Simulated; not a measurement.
`N[Si](O)([SiH3])Cl` + HCl → `O[Si]([SiH3])(Cl)Cl` + NH₃ at 400 K and 1 bar (ligand exchange at the Si–N bond).

Gas-phase electronic energies from the program, PBE0-D4/def2-TZVP geometries. CBS: MP2 limit from def2 TZ/QZ plus the TZ coupled-cluster correction, frozen cores. This one scheme is used for every species. Each species was taken in one conformer, which may not be the lowest.

```csv
species,CCSD(T)/CBS energy (Eh),H − E (kJ/mol),S (J/(mol·K))
`N[Si](O)([SiH3])Cl`,-1171.56069,218.3,441.0
HCl,-460.38127,29.6,195.4
`O[Si]([SiH3])(Cl)Cl`,-1575.44956,151.3,422.3
NH₃,-56.50880,104.2,203.1
```

H − E and S are ideal-gas, rigid-rotor, harmonic terms from PBE0-D4/def2-TZVP, for one conformer and one mirror image of each species. 1 Eh = 2625.50 kJ/mol, R = 8.31446 J/(mol·K).

**Question.** By hand: ΔE, ΔH, ΔS and ΔG.

**Answer.** ΔE = (-1575.44956) + (-56.50880) − (-1171.56069) − (-460.38127) = -0.01640 Eh = -43.1 kJ/mol. Δ(H − E) = 151.3 + 104.2 − 218.3 − 29.6 = 7.6, so ΔH = -35.5 kJ/mol. ΔS = 422.3 + 203.1 − 441.0 − 195.4 = -11.0 J/(mol·K). ΔG = -35.5 − 400 × (-11.0)/1000 = -31.1 kJ/mol.

**Question.** By hand: the equilibrium constant, and the temperature at which ΔG would vanish if ΔH and ΔS stayed fixed.

**Answer.** log₁₀ K = −ΔG/(RT ln 10) = 4.1. ΔG = 0 at ΔH/ΔS = 3227 K, far beyond where these terms or the molecules hold.

The number of gas molecules stays the same, so ΔS is small and ΔH decides. A doubt of 5 kJ/mol in ΔE shifts log₁₀ K by 0.7 here. Other conformers and mirror images would add mixing entropy, several J/(mol·K) or more a flexible species. Modes under 60 cm⁻¹, often nearly free rotors, make the harmonic entropy too high. These are equilibria of isolated gas molecules and say nothing of rates. Largest T1 diagnostic: 0.012 (customary marks: 0.02 for closed shells, 0.045 for open ones).

Wall times of runs on species here (2 to 11 atoms): PBE0-D4/def2-TZVP relaxation (4 runs), 0.65 to 64 s each; PBE0-D4/def2-TZVP vibrational analysis (4 runs), 1.5 s to 3 min each. They ran on 2 to 4 threads of various AMD EPYC, Arm Neoverse and Intel Xeon processors (where recorded). Some hosts were shared with other jobs. The program was a development build.
